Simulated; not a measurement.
Ideal-gas functions of ClFGeH₄OSi (`[F][GeH]([Cl])[O][SiH3]`) at 298.15 K and 1 bar, from a frequency run at PBE0-D4/def2-TZVP.

Molar mass 175.18 g/mol, point group C1 (symmetry number 1), electronic degeneracy 1, moments of inertia 177.047, 363.376, 453.877 u Å². Harmonic wavenumbers (cm⁻¹, unscaled): 21, 34, 87, 184, 222, 268, 442, 541, 698, 705, 720, 731, 745, 951, 957, 974, 1035, 2232, 2241, 2245, 2247.

Use S(trans) = R[1.5 ln M + 2.5 ln T − 1.1517]; rotational temperatures θ = 24.2544 K / I; S(rot) = R[ln(√π/σ · √(T³/θAθBθC)) + 1.5]; for each mode x = 1.438777 ν̃/T, S = R[x/(eˣ − 1) − ln(1 − e⁻ˣ)] and H = RT x/(eˣ − 1); 1 cm⁻¹ = 0.0119627 kJ/mol; R = 8.31446 J/(mol·K).

By hand: the entropy, in J/(mol·K).

Translation 173.3. Rotation: θ = 0.137, 0.0667, 0.0534 K, giving 120.0. Vibration, mode by mode: 27.35, 23.35, 15.59, 9.57, 8.13, 6.73, 3.43, 2.36, 1.29, 1.26, 1.19, 1.14, 1.08, 0.48, 0.47, 0.43, 0.34, 0.00, 0.00, 0.00, 0.00, in all 104.2. Electronic 0.0. Sum 397.5 J/(mol·K).

By hand: H − E and G − E in kJ/mol, counted from the electronic energy.

Zero-point energy ½ × 18280 × 0.0119627 = 109.3; thermal vibration 13.8; translation, rotation and pV give 4 RT = 9.9. H − E = 133.0 kJ/mol, and G − E = 133.0 − 298.15 × 397.5/1000 = 14.5 kJ/mol.

Vibration gives 26 % of the entropy, 66.3 J/(mol·K) of it from the modes under 150 cm⁻¹: soft modes count most, and the harmonic formula is weakest for them. The sum counts one conformer and one mirror image; others add a mixing term.

Wall-clock times of runs on this molecule (9 atoms): PBE0-D4/def2-TZVP relaxation, 32 s; PBE0-D4/def2-TZVP vibrational analysis, 2.5 min. They ran on 4 threads of Arm Neoverse V1. The hosts were shared, and the program was a development build.
